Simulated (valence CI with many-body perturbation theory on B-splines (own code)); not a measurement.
# Ra⁴⁹⁺: one-electron terms

Level of theory: valence CI with perturbative core correlation (CI+MBPT): three valence electrons over a frozen Dirac-Fock core [Kr], radial functions for each j: 7 s, 7 p, 8 d, 6 f, 4 g, 1 h, with the one-electron correlation potential Σ1, the two-electron term Σ2, the three-electron term Σ3, Breit, model QED; selected CI, second order for the rest, scaled by the run's own slope (own B-spline code, finite nucleus).

No measured spectrum was set against this ion. As an estimate, large intervals hold to a few tenths of a per cent, small ones and those within an open d or f shell to about a per cent. The list stops below the first excitations out of the core.

These are the spectroscopic orbitals of the CI (the correlating ones are not listed), shaped by the core and the other valence electrons. h is the expectation value of the core's Dirac-Fock operator, without the valence repulsion; Σ1 is computed up to l = 3 at one energy for each symmetry, that of its lowest orbital but kept below the first core excitation, so for empty shells it is not the orbital's own correlation shift; Breit and QED include the response of the core.

```csv
Orbital,h (hartree),Σ1 (cm⁻¹),Breit (cm⁻¹),QED (cm⁻¹),⟨r⟩ (bohr)
5s1/2,-73.697,-12754,11616,8826,0.5438
6s1/2,-48.279,-5135,6115,4729,0.8277
7s1/2,-34.111,-2697,3557,2811,1.173
5p1/2,-71.167,-13171,17901,760,0.5456
6p1/2,-46.902,-5443,9634,421,0.8344
7p1/2,-33.28,-2898,5647,254,1.184
5p3/2,-67.348,-11043,9667,1347,0.5786
6p3/2,-44.851,-4767,5307,748,0.8738
7p3/2,-32.05,-2587,3564,454,1.231
4d3/2,-105.72,-25060,18305,-1452,0.3234
5d3/2,-63.462,-12495,8199,-533,0.5732
6d3/2,-42.737,-5737,4474,-279,0.8796
4d5/2,-103.92,-23846,11396,-501,0.3302
5d5/2,-62.651,-12173,5179,-123,0.5814
6d5/2,-42.292,-5556,2844,-57.0,0.8896
4f5/2,-94.547,-49303,6106,-1374,0.2997
5f5/2,-58.613,-12268,2831,-524,0.5624
4f7/2,-94.023,-42089,1812,-986,0.3026
5f7/2,-58.365,-11675,963,-349,0.5655
5g7/2,-55.379,,-74.6,-262,0.5203
5g9/2,-55.288,,-581,-186,0.5219
```

Among the shells of the start configuration 4d3, Σ1 is largest in size for 4d3/2, where it is 0.11 % of h.

Lowest root of each symmetry, sizes in configuration state functions:

| J | Parity | Roots | Reference | Variational | Second order | Change by selected CI (cm⁻¹) | Change by second order (cm⁻¹) |
| --- | --- | --- | --- | --- | --- | --- | --- |
| 1/2 | even | 2 | 59 | 2163 | 2447 | -2700 | -1 |
| 3/2 | even | 5 | 104 | 4055 | 4229 | -2845 | -1 |
| 5/2 | even | 5 | 126 | 4847 | 5502 | -1980 | -1 |
| 7/2 | even | 3 | 123 | 4510 | 6072 | -2499 | -1 |
| 9/2 | even | 3 | 107 | 3849 | 5525 | -2484 | -1 |
| 11/2 | even | 1 | 75 | 2570 | 4713 | -2516 | -2 |
| 1/2 | odd | 3 | 71 | 3556 | 2056 | -2444 | 0 |
| 3/2 | odd | 6 | 126 | 6912 | 6339 | -3432 | -1 |
| 5/2 | odd | 7 | 150 | 8253 | 6581 | -3811 | -1 |
| 7/2 | odd | 7 | 150 | 8314 | 2290 | -1775 | -1 |
| 9/2 | odd | 5 | 128 | 7260 | 2103 | -1870 | 0 |
| 11/2 | odd | 4 | 95 | 5902 | 1402 | -2117 | -1 |
| 13/2 | odd | 3 | 59 | 4246 | 783 | -2311 | 0 |
| 15/2 | odd | 1 | 34 | 2109 | 962 | -2373 | 0 |

Time and hardware: the run behind this needed 41 s on one thread of Intel Xeon at 2.3 GHz. The host was shared, so the time is rough.
